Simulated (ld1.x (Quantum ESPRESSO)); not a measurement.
Pseudopotential generation for rhenium (Re): ultrasoft, PBE, scalar-relativistic.

ld1.x (Quantum ESPRESSO) 7.5 was run on this input:

```
&input
   title='Re', zed=75., rel=1, dft='PBE', iswitch=3,
   config='[Xe] 4f14 5d5 6s2 6p0',
   nld=4, rlderiv=1.90, eminld=-8.0, emaxld=5.0, deld=0.04
 /
 &inputp
   pseudotype=3, tm=.true., lloc=-1, rcloc=0.50,
   nlcc=.false.,
   file_pseudopw='Re.UPF', file_wfcaegen='ae.wfc', file_wfcncgen='nc.wfc', file_beta='beta', file_chi='chi', file_wfcusgen='us.wfc'
 /
8
5S  1  0   2.00   0.00  1.35  1.55  0.0
6S  2  0   2.00   0.00  1.35  1.55  0.0
5P  2  1   6.00   0.00  1.60  1.75  0.0
6P  3  1   0.00   0.00  1.60  1.75  0.0
5D  3  2   5.00   0.00  0.40  0.55  0.0
5D  3  2   0.00   0.65  0.40  0.55  0.0
4F  4  3  14.00   0.00  0.40  0.55  0.0
4F  4  3   0.00  -2.05  0.40  0.55  0.0
 &test
   configts(1)='4f14 5s2 5p6 5d5 6s2 6p0'
 /
```

Command:

```bash
ld1.x < Re.in > Re.out
```

Resulting log (shortened: banner, matrices, multipoles, cross overlaps and the repeated all-electron block are left out):

```
[... start of the log left out ...]
     s(4F/4F) =  1.000000  <r> =   0.5805  <r2> =    0.4193  r(max) =   0.4148
     s(5D/5D) =  1.000000  <r> =   1.9322  <r2> =    4.5493  r(max) =   1.4120
     s(6S/6S) =  1.000000  <r> =   3.0715  <r2> =   10.8016  r(max) =   2.5728
     s(6P/6P) =  1.000000  <r> =   4.7579  <r2> =   26.7682  r(max) =   3.6510

     ------------------------ End of All-electron run ------------------------

     --------------------- Generating US pseudopotential ---------------------

      Generating local potential from pseudized AE potential:
      Matching radius rcloc =   0.5000

      Local pseudo, rcloc= 0.500 Estimated cut-off energy=    97.71 Ry

      Wfc   5S  rcut= 1.360  Using Troullier-Martins method
      Wfc-us  5S rcutus= 1.541  Estimated cut-off energy=    22.86 Ry

      Wfc   6S  rcut= 1.360  Using Troullier-Martins method
      Wfc-us  6S rcutus= 1.541  Estimated cut-off energy=    44.92 Ry

      Wfc   5P  rcut= 1.580  Using Troullier-Martins method
      Wfc-us  5P rcutus= 1.746  Estimated cut-off energy=    27.65 Ry

      Wfc   6P  rcut= 1.580  Using Troullier-Martins method
      Wfc-us  6P rcutus= 1.746  Estimated cut-off energy=    49.35 Ry

      Wfc   5D  rcut= 0.400  Using Troullier-Martins method
      Wfc-us  5D rcutus= 0.553  Estimated cut-off energy=   451.08 Ry
      l=   2 integral=    0.000002964 r(ikk)     0.626574176

 %%%%%%%%%%%%%%%%%%%%%%%%%%%%%%%%%%%%%%%%%%%%%%%%%%%%%%%%%%%%%%%%%%%%%%%%%%%%%%
     Error in routine compute_chi (1):
     chi too large beyond r_c
 %%%%%%%%%%%%%%%%%%%%%%%%%%%%%%%%%%%%%%%%%%%%%%%%%%%%%%%%%%%%%%%%%%%%%%%%%%%%%%

     stopping ...
```

The run stopped because the function χ = (ε − T − V_loc)φ does not vanish beyond the cutoff radius.

The run took about 0.19 s on one core of a shared server CPU.
